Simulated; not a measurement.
```yaml
crystal:
  periodic: [false, false, false]
  atoms:
    - {symbol: C, position_ang: [-1.010757, 1.038292, -0.071555]}
    - {symbol: Al, position_ang: [-0.234109, 0.234408, -0.024488]}
    - {symbol: C, position_ang: [0.435791, -0.554717, 0.632697]}
    - {symbol: Sn, position_ang: [0.875374, -0.822368, -0.624357]}
    - {symbol: H, position_ang: [-0.749325, 1.862021, -0.348358]}
    - {symbol: H, position_ang: [-1.489579, 1.349154, 0.601911]}
    - {symbol: H, position_ang: [-1.738058, 0.868179, -0.487004]}
    - {symbol: H, position_ang: [0.086235, -1.274711, 0.999670]}
    - {symbol: H, position_ang: [0.948539, -0.408583, 1.252371]}
    - {symbol: H, position_ang: [2.199538, -0.604035, -0.625393]}
    - {symbol: H, position_ang: [0.745414, -1.952832, -1.095208]}
basis:
  gaussian: {orbitals: def2-TZVPD}
hamiltonian: {xc: {name: revPBE}}
accuracy: high
output: {forces: true}
```

```sh
$ dft run in.yaml --threads 4 --pin off --events-out ev --progress --plain --max-ram 10444MiB
```

Shortened log:

```
Functional definition: revPBE
3787 factors; integrals over basis functions are off by at most 3.7e-9 eV
mean field evaluation 1: about -14493.6554 eV, gradient 1.7e2 eV
mean field evaluation 2: about -14247.0535 eV, gradient 3.1e2 eV
mean field evaluation 4: about -14541.7686 eV, gradient 3.0e1 eV
mean field evaluation 8: about -14543.3772 eV, gradient 6.8e-1 eV
mean field evaluation 16: about -14543.3657 eV, gradient 5.1e-4 eV
mean field -14543.36565742 eV, -534.4588300628 hartree, gradient 6.3e-8 eV, S^2 0.000000; 0 other end points of the search recorded, 0 dependent functions left out
reference -14543.36566409 eV, -534.4588303081 hartree; 27, 27 occupied and 209, 209 virtual orbitals, 3787 factors
Total energy: -14543.36566409 eV, -534.4588303081 hartree
Atom 0 at    -1.010757     1.038292    -0.071555 Å, force   -47.822049    55.584562    -0.325801 eV/Å
Atom 1 at    -0.234109     0.234408    -0.024488 Å, force     7.506729    -4.771697   -13.922519 eV/Å
Atom 2 at     0.435791    -0.554717     0.632697 Å, force     1.189581   -18.565092    72.273978 eV/Å
Atom 3 at     0.875374    -0.822368    -0.624357 Å, force    38.401683   -20.204532   -69.640757 eV/Å
Atom 4 at    -0.749325     1.862021    -0.348358 Å, force     3.016891     8.937568    -4.078833 eV/Å
Atom 5 at    -1.489579     1.349154     0.601911 Å, force    -6.601321     4.609160    10.512858 eV/Å
Atom 6 at    -1.738058     0.868179    -0.487004 Å, force   -12.766456    -3.106787    -9.048789 eV/Å
Atom 7 at     0.086235    -1.274711     0.999670 Å, force    -5.734036    -9.771041     6.608480 eV/Å
Atom 8 at     0.948539    -0.408583     1.252371 Å, force    12.595052     4.051796    15.915175 eV/Å
Atom 9 at     2.199538    -0.604035    -0.625393 Å, force    12.099598     1.741081    -0.676683 eV/Å
Atom 10 at     0.745414    -1.952832    -1.095208 Å, force    -1.885672   -18.505018    -7.617109 eV/Å
Dipole moment:    -0.506202     0.262929     0.618638 e Å
```

Q: Something in this input is off. What?

A: The geometry is squeezed to about two thirds of its size. The calculation finished and met its thresholds. The result belongs to that input, not to the molecule as meant.
